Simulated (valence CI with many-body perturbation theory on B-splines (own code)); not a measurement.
## E1 transitions of Sg XCII

Calculated by relativistic CI+MBPT: five valence electrons over a frozen Dirac-Fock core [Ne], radial functions for each j: 9 s, 9 p, 8 d, 6 f, 3 g, 1 h, with the one-electron correlation potential Σ1, the two-electron term Σ2, the three-electron term Σ3, Breit, model QED; selected CI, second order for the rest (own B-spline code, finite nucleus).

The last digits are not significant, and no measured levels were compared; by estimate large intervals hold to a few tenths of a per cent, small ones and those within an open d or f shell to about a per cent. Among the levels kept, up to 630 cm⁻¹ of a level comes from second order outside the variational space, and about a tenth of that is noise between levels of different J, which matters for small intervals.

Lines 51 to 100 of 225 in falling wavelength, among levels below 3485.7 eV, chosen from the strongest by gf and those to the six lowest levels. Wavelengths and rates use the calculated energies. Electric multipoles are in the length gauge, E1 and E2 with the static RPA response of the core. Weak lines are less certain than strong ones. Lines between different terms over intervals too small for the method are left out, as are lines whose strength nearly cancels. The highest levels of a list are the least certain.

Levels are named by their leading jj configuration (3d3/2^4 stands for four electrons in 3d with j = 3/2), which in mixed levels can hold well under half, so a name can repeat and another be missing. Letters in brackets count levels of one name in rising energy.

| λ vac (nm) | Upper | Lower | A (s⁻¹) | S (a.u.) |
| --- | --- | --- | --- | --- |
| 3.528 | (3s^2 3p1/2 3d3/2^2) J=5/2 | (3s^2 3p1/2 3p3/2 3d3/2) J=3/2 [b] | 1.45e+10 | 1.88e-03 |
| 3.520 | (3s 3p1/2^2 3p3/2 3d3/2) J=3/2 [b] | (3s^2 3p1/2 3p3/2 3d3/2) J=1/2 [b] | 5.00e+10 | 4.30e-03 |
| 3.510 | (3s^2 3p1/2 3d3/2 3d5/2) J=9/2 | (3s^2 3p1/2 3p3/2 3d5/2) J=7/2 [b] | 6.74e+09 | 1.44e-03 |
| 3.501 | (3s^2 3p1/2 3d3/2 3d5/2) J=5/2 [b] | (3s^2 3p1/2 3p3/2 3d5/2) J=5/2 [b] | 1.01e+10 | 1.28e-03 |
| 3.498 | (3s 3p1/2^2 3d3/2^2) J=5/2 | (3s^2 3p1/2 3d3/2^2) J=5/2 | 4.73e+10 | 5.99e-03 |
| 3.486 | (3s 3p1/2^2 3d3/2^2) J=5/2 | (3s 3p1/2^2 3p3/2 3d3/2) J=3/2 [b] | 5.60e+10 | 7.02e-03 |
| 3.480 | (3s^2 3p1/2 3p3/2 3d3/2) J=3/2 [b] | (3s^2 3p1/2 3p3/2^2) J=5/2 | 9.14e+10 | 7.60e-03 |
| 3.462 | (3s 3p1/2^2 3p3/2 3d5/2) J=7/2 [a] | (3s^2 3p1/2 3p3/2 3d5/2) J=7/2 [a] | 1.32e+10 | 2.16e-03 |
| 3.455 | (3s 3p1/2^2 3p3/2 3d5/2) J=7/2 [b] | (3s^2 3p1/2 3p3/2 3d5/2) J=9/2 | 9.69e+10 | 1.58e-02 |
| 3.446 | (3s^2 3p1/2 3p3/2 3d3/2) J=5/2 [a] | (3s^2 3p1/2 3p3/2^2) J=3/2 | 2.13e+09 | 2.58e-04 |
| 3.434 | (3s^2 3p1/2 3p3/2 3d3/2) J=7/2 | (3s^2 3p1/2 3p3/2^2) J=5/2 | 6.90e+09 | 1.10e-03 |
| 3.427 | (3s^2 3p1/2 3p3/2 3d3/2) J=1/2 [a] | (3s^2 3p1/2 3p3/2^2) J=3/2 | 1.08e+09 | 4.30e-05 |
| 3.420 | (3s 3p1/2^2 3p3/2 3d3/2) J=3/2 [b] | (3s^2 3p1/2 3p3/2 3d3/2) J=5/2 [a] | 5.82e+10 | 4.60e-03 |
| 3.409 | (3s^2 3p1/2 3d3/2^2) J=5/2 | (3s^2 3p1/2 3p3/2 3d3/2) J=5/2 [a] | 1.12e+10 | 1.32e-03 |
| 3.397 | (3s 3p1/2^2 3p3/2 3d3/2) J=3/2 [a] | (3s 3p1/2^2 3p3/2^2) J=5/2 | 4.46e+10 | 3.45e-03 |
| 3.371 | (3s^2 3p1/2^2 3d3/2) J=3/2 | (3s^2 3p1/2^2 3p3/2) J=3/2 | 3.01e+10 | 2.28e-03 |
| 3.371 | (3s^2 3p1/2 3d3/2 3d5/2) J=5/2 [a] | (3s^2 3p1/2 3p3/2 3d5/2) J=3/2 [a] | 1.49e+10 | 1.69e-03 |
| 3.351 | (3s^2 3p1/2 3p3/2 3d3/2) J=1/2 [b] | (3s^2 3p1/2 3p3/2^2) J=3/2 | 1.50e+10 | 5.58e-04 |
| 3.348 | (3s 3p1/2^2 3d3/2^2) J=1/2 | (3s 3p1/2^2 3p3/2 3d3/2) J=1/2 [b] | 8.47e+10 | 3.14e-03 |
| 3.341 | (3s 3p1/2^2 3p3/2 3d3/2) J=1/2 [b] | (3s^2 3p1/2 3p3/2 3d3/2) J=3/2 [b] | 1.52e+11 | 5.58e-03 |
| 3.332 | (3s^2 3p1/2 3p3/2 3d3/2) J=3/2 [b] | (3s^2 3p1/2 3p3/2^2) J=3/2 | 1.07e+09 | 7.82e-05 |
| 3.325 | (3s^2 3p1/2 3d3/2^2) J=1/2 | (3s^2 3p1/2 3p3/2 3d3/2) J=1/2 [c] | 4.62e+10 | 1.68e-03 |
| 3.320 | (3s 3p1/2^2 3p3/2 3d3/2) J=3/2 [b] | (3s^2 3p1/2 3p3/2 3d3/2) J=3/2 [a] | 1.52e+10 | 1.10e-03 |
| 3.306 | (3s 3p1/2^2 3p3/2 3d5/2) J=3/2 [b] | (3s^2 3p1/2 3p3/2 3d5/2) J=5/2 [a] | 2.22e+10 | 1.58e-03 |
| 3.290 | (3s 3p1/2^2 3p3/2 3d5/2) J=7/2 [b] | (3s^2 3p1/2 3p3/2 3d5/2) J=7/2 [a] | 4.25e+10 | 5.98e-03 |
| 3.287 | (3s 3p1/2^2 3d3/2^2) J=3/2 | (3s 3p1/2^2 3p3/2 3d3/2) J=3/2 [a] | 3.67e+10 | 2.57e-03 |
| 3.279 | (3s 3p1/2^2 3d3/2^2) J=5/2 | (3s 3p1/2^2 3p3/2 3d3/2) J=7/2 | 2.24e+10 | 2.33e-03 |
| 3.268 | (3s^2 3p1/2 3d3/2 3d5/2) J=3/2 [a] | (3s^2 3p1/2 3p3/2 3d5/2) J=5/2 [a] | 1.69e+10 | 1.16e-03 |
| 3.255 | (3s 3p1/2^2 3p3/2 3d3/2) J=7/2 | (3s 3p1/2^2 3p3/2^2) J=5/2 | 1.62e+10 | 2.20e-03 |
| 3.170 | (3s 3p1/2^2 3p3/2 3d3/2) J=5/2 [b] | (3s^2 3p1/2 3p3/2 3d3/2) J=7/2 | 4.37e+10 | 4.12e-03 |
| 3.169 | (3s 3p1/2^2 3d3/2^2) J=1/2 | (3s 3p1/2^2 3p3/2 3d3/2) J=3/2 [b] | 3.43e+10 | 1.08e-03 |
| 3.163 | (3s^2 3p1/2 3d3/2 3d5/2) J=7/2 [a] | (3s^2 3p1/2 3p3/2 3d5/2) J=7/2 [a] | 1.05e+10 | 1.31e-03 |
| 3.155 | (3s^2 3p1/2 3d3/2 3d5/2) J=9/2 | (3s^2 3p1/2 3p3/2 3d5/2) J=9/2 | 3.50e+10 | 5.42e-03 |
| 3.128 | (3s 3p1/2^2 3d3/2^2) J=5/2 | (3s 3p1/2^2 3p3/2 3d3/2) J=5/2 [a] | 1.67e+10 | 1.52e-03 |
| 3.038 | (3s^2 3p1/2 3d3/2^2) J=3/2 | (3s^2 3p1/2 3p3/2 3d3/2) J=5/2 [b] | 2.72e+10 | 1.50e-03 |
| 3.038 | (3s 3p1/2^2 3p3/2 3d3/2) J=5/2 [b] | (3s^2 3p1/2 3p3/2 3d3/2) J=5/2 [a] | 1.59e+10 | 1.32e-03 |
| 2.984 | (3s^2 3p1/2 3p3/2 3d3/2) J=1/2 [c] | (3s^2 3p1/2 3p3/2^2) J=1/2 | 1.00e+10 | 2.63e-04 |
| 2.979 | (3s^2 3p1/2 3p3/2 3d3/2) J=5/2 [b] | (3s^2 3p1/2 3p3/2^2) J=5/2 | 8.91e+09 | 6.97e-04 |
| 2.927 | (3s^2 3p1/2 3p3/2 3d3/2) J=3/2 [c] | (3s^2 3p1/2 3p3/2^2) J=1/2 | 3.92e+09 | 1.94e-04 |
| 2.921 | (3s^2 3p1/2 3d3/2 3d5/2) J=5/2 [c] | (3s^2 3p1/2 3p3/2 3d5/2) J=7/2 [b] | 1.58e+10 | 1.17e-03 |
| 2.870 | (3s^2 3p1/2 3p3/2 3d3/2) J=5/2 [b] | (3s^2 3p1/2 3p3/2^2) J=3/2 | 2.07e+09 | 1.45e-04 |
| 2.759 | (3s^2 3p1/2 3p3/2 3d3/2) J=3/2 [c] | (3s^2 3p1/2 3p3/2^2) J=5/2 | 1.95e+10 | 8.08e-04 |
| 2.713 | (3s^2 3p1/2 3p3/2 3d3/2) J=1/2 [c] | (3s^2 3p1/2 3p3/2^2) J=3/2 | 2.08e+10 | 4.10e-04 |
| 2.666 | (3s^2 3p1/2 3p3/2 3d3/2) J=3/2 [c] | (3s^2 3p1/2 3p3/2^2) J=3/2 | 2.39e+09 | 8.93e-05 |
| 2.665 | (3s^2 3p1/2 3d3/2 3d5/2) J=7/2 [b] | (3s^2 3p1/2 3p3/2 3d5/2) J=9/2 | 1.35e+10 | 1.01e-03 |
| 1.810 | (3s 3p1/2^2 3p3/2 3d5/2) J=3/2 [a] | (3s^2 3p1/2 3p3/2 3d3/2) J=3/2 [c] | 1.39e+11 | 1.63e-03 |
| 1.789 | (3s 3p1/2^2 3p3/2 3d5/2) J=3/2 [a] | (3s^2 3p1/2 3p3/2 3d3/2) J=1/2 [c] | 7.74e+10 | 8.75e-04 |
| 1.745 | (3s 3p1/2^2 3p3/2 3d5/2) J=7/2 [a] | (3s^2 3p1/2 3p3/2 3d3/2) J=5/2 [b] | 8.60e+10 | 1.81e-03 |
| 1.712 | (3s^2 3p1/2 3d3/2 3d5/2) J=5/2 [b] | (3s^2 3p1/2 3p3/2 3d3/2) J=3/2 [c] | 8.07e+10 | 1.20e-03 |
| 1.705 | (3s 3p1/2^2 3p3/2 3d5/2) J=1/2 | (3s^2 3p1/2 3p3/2 3d3/2) J=1/2 [c] | 2.06e+11 | 1.01e-03 |

Cost: the run behind this took 2.8 min of wall time on one thread of Arm Neoverse V1. The host was shared with other jobs.
